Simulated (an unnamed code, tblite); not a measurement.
Series TcO3X: vertical IE (eV) at several levels, gas phase, relaxed structures; the unnamed code, xTB through tblite. Core potentials for Tc in the def2 sets, no spin–orbit coupling. Raw xTB energies of ions are shifted by several eV. Names give formal oxidation states. The structures are stationary points that may keep the symmetry of their start. Remarks come from the PBE and PBE0 runs and from stability tests at other levels; not every state was tested. HOMO above LUMO (over both spins in singlets and doublets, within one spin in higher multiplets; at PBE or PBE0), or a gap under 0.15 eV within one spin, warns that the state may not be the lowest or that an electron is smeared out.

```json
{"species": "TcO3Br (TcBrO3)", "state": "singlet to doublet", "geometry": "r2SCAN-D4/def2-SVP", "GFN2-xTB": "17.05", "r2SCAN-D4/def2-TZVP": "11.64", "PBE0-D4/def2-TZVP": "11.77", "remarks": "restricted SCF unstable in HF, gap within one spin near zero at PBE or PBE0 (+1 doublet)"}
{"species": "TcO3F", "state": "singlet to doublet", "geometry": "r2SCAN-D4/def2-SVP", "GFN2-xTB": "18.25", "r2SCAN-D4/def2-TZVP": "12.37", "PBE0-D4/def2-TZVP": "12.51", "remarks": "restricted SCF unstable in HF, spin-contaminated (⟨S²⟩ up to 0.85) (+1 doublet)"}
{"species": "TcO3Cl (TcClO3)", "state": "singlet to doublet", "geometry": "r2SCAN-D4/def2-SVP", "GFN2-xTB": "16.96", "r2SCAN-D4/def2-TZVP": "12.03", "PBE0-D4/def2-TZVP": "12.15", "remarks": "restricted SCF unstable in HF, gap within one spin near zero at PBE or PBE0 (+1 doublet), spin-contaminated (⟨S²⟩ up to 0.85) (+1 doublet)"}
{"species": "TcO3H", "state": "singlet to doublet", "geometry": "PBE-D4/def2-TZVP", "GFN2-xTB": "17.56", "r2SCAN-D4/def2-TZVP": "12.16", "PBE0-D4/def2-TZVP": "12.27", "remarks": "restricted SCF unstable in HF, spin-contaminated (⟨S²⟩ up to 0.85) (+1 doublet)"}
{"species": "TcO3(OH) (TcO4H)", "state": "singlet to doublet", "geometry": "PBE0-D4/def2-SVP", "GFN2-xTB": "17.36", "r2SCAN-D4/def2-TZVP": "11.82", "PBE0-D4/def2-TZVP": "11.93", "remarks": "restricted SCF unstable in HF, gap within one spin near zero at PBE or PBE0 (+1 doublet), spin-contaminated (⟨S²⟩ up to 0.84) (+1 doublet)"}
{"species": "TcO3(NH2) (TcNO3H2)", "state": "singlet to doublet", "geometry": "PBE-D4/def2-SVP", "GFN2-xTB": "16.38", "r2SCAN-D4/def2-TZVP": "10.71", "PBE0-D4/def2-TZVP": "10.83", "remarks": "restricted SCF unstable in HF"}
{"species": "TcO3(CH3) (CH3O3Tc)", "state": "singlet to doublet", "geometry": "B3LYP-D4/def2-SVP", "GFN2-xTB": "16.50", "r2SCAN-D4/def2-TZVP": "11.59", "PBE0-D4/def2-TZVP": "11.71", "remarks": "restricted SCF unstable in HF, gap within one spin near zero at PBE or PBE0 (+1 doublet), spin-contaminated (⟨S²⟩ up to 0.84) (+1 doublet)"}
```

Problem. Estimate the column for PBE-D4/def2-TZVP.

Solution. TcO3Br (TcBrO3) 11.41; TcO3F 12.20; TcO3Cl (TcClO3) 11.82; TcO3H 12.00; TcO3(OH) (TcO4H) 11.66; TcO3(NH2) (TcNO3H2) 10.66; TcO3(CH3) (CH3O3Tc) 11.42.

Over the 7 species that have every level, the mean is 17.15 at GFN2-xTB, 11.59 at PBE-D4/def2-TZVP, 11.76 at r2SCAN-D4/def2-TZVP, 11.88 at PBE0-D4/def2-TZVP.

Timing: on various Arm Neoverse and Intel Xeon processors: PBE-D4/def2-TZVP single point in the unnamed code (21 runs, 5 to 8 atoms), 0.85 to 23 s each on 2 to 4 threads; PBE-D4/def2-SVP relaxation in the unnamed code (7 atoms), 5.5 s on 4 threads; B3LYP-D4/def2-SVP relaxation in the unnamed code (8 atoms), 9.5 s on 4 threads; r2SCAN-D4/def2-TZVP single point in the unnamed code (21 runs, 5 to 8 atoms), 1.4 to 49 s each on 2 to 4 threads; PBE0-D4/def2-SVP relaxation in the unnamed code (6 atoms), 26 s on 4 threads. This isn't a like-for-like benchmark. The hosts were shared, and the unnamed code was a development build.
